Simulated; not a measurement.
Input:
A basis named .json is the Basis Set Exchange file of that set.

Input:
```yaml
crystal:
  periodic: [false, false, false]
  atoms:
    - {symbol: Ga, position_ang: [0.00000000, 0.00000000, 0.00000000]}
    - {symbol: I, position_ang: [0.00000000, 0.00000000, 2.38685459]}
    - {symbol: I, position_ang: [-0.00000000, -0.00000000, -2.38685459]}
basis:
  gaussian:
    orbitals: def2-QZVPPD.json
    fitting: {mean_field: def2-universal-jkfit, correlation: def2-QZVPPD-RIFIT.json}
total_charge: 1
magnetization: {spin_polarized: false}
correlation: {method: mp2, electrons: outside_noble_gas}
```

**Question.** What final total energy does it print?

**Answer.** -2516.81363 Eh (RI-MP2/def2-QZVPPD). The basis has 277 functions.
